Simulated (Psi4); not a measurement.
BaCl₂ (SMILES [Cl][Ba][Cl]), singlet, at a GFN2-xTB geometry (such geometries of metal compounds can be far from the true shape) (core potentials on Ba).

The Psi4 input:
```
memory 2 GB

molecule {
0 1
Ba    0.29970232    0.35674088    0.39460706
Cl    0.97266002   -0.25073526   -2.06809506
Cl   -1.95991471   -0.92441117    0.76821298
}

set {
  basis def2-sv(p)
}

energy('b3lyp')
print_variables()
```

Question: What does this run give for the total energy, dipole moment, nuclear repulsion energy, number of basis functions?

Answer: 
```json
{
  "total_energy": "-945.7939 Eh",
  "dipole_moment": "8.52 D",
  "nuclear_repulsion_energy": "105.5446 Eh",
  "number_of_basis_functions": "66"
}
```
